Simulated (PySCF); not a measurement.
C2H5ClFNSi. Atoms are numbered in the order given.

```xyz
11

N     -2.1774     0.5025    -0.8041
Si    -0.7987    -0.4676    -0.4947
Cl    -0.5856    -1.0383     1.5084
C      0.7231     0.4935    -0.9274
C      1.7275     0.6907    -0.0750
F      2.8173     1.3892    -0.3940
H     -3.1058     0.0931    -0.8120
H     -2.2005     1.4676    -0.4904
H     -0.9583    -1.7336    -1.2496
H      0.8197     0.9325    -1.9281
H      1.7648     0.3127     0.9529
```

Coordinates come from a ωB97X-D3(BJ)/def2-SVP optimisation. The structure was generated by enumeration; whether it is a known compound was not checked. Other conformers were not sampled.

Method: HF/def2-TZVP (PySCF).

ESP charges are fitted to the potential on shells at 1.4 to 2.0 van der Waals radii. Atomic charges (e):

```tsv
atom	IAO	Löwdin	ESP fit	Mulliken	meta-Löwdin
N1	-0.90	-0.27	-0.99	-0.73	-0.77
Si2	1.25	-0.03	0.61	0.81	1.08
Cl3	-0.41	0.15	-0.26	-0.35	-0.39
C4	-0.57	-0.30	-0.41	-0.43	-0.48
C5	0.27	-0.23	0.10	0.20	0.29
F6	-0.32	0.12	-0.17	-0.26	-0.31
H7	0.27	0.16	0.40	0.26	0.24
H8	0.27	0.16	0.40	0.26	0.24
H9	-0.19	-0.05	-0.07	-0.05	-0.15
H10	0.16	0.15	0.23	0.15	0.13
H11	0.16	0.13	0.17	0.15	0.13
```

Computed Mayer and Wiberg (Löwdin basis) orders of the bonds:
| bond | Mayer | Wiberg |
|---|---|---|
| N1–Si2 | 1.13 | 1.53 |
| Si2–Cl3 | 0.99 | 1.66 |
| Si2–C4 | 1.00 | 1.10 |
| C4–C5 | 1.90 | 2.12 |
| C5–F6 | 0.95 | 1.72 |
| N1–H7 | 0.92 | 0.96 |
| N1–H8 | 0.91 | 0.95 |
| Si2–H9 | 0.98 | 0.91 |
| C4–H10 | 0.94 | 0.83 |
| C5–H11 | 0.97 | 0.87 |
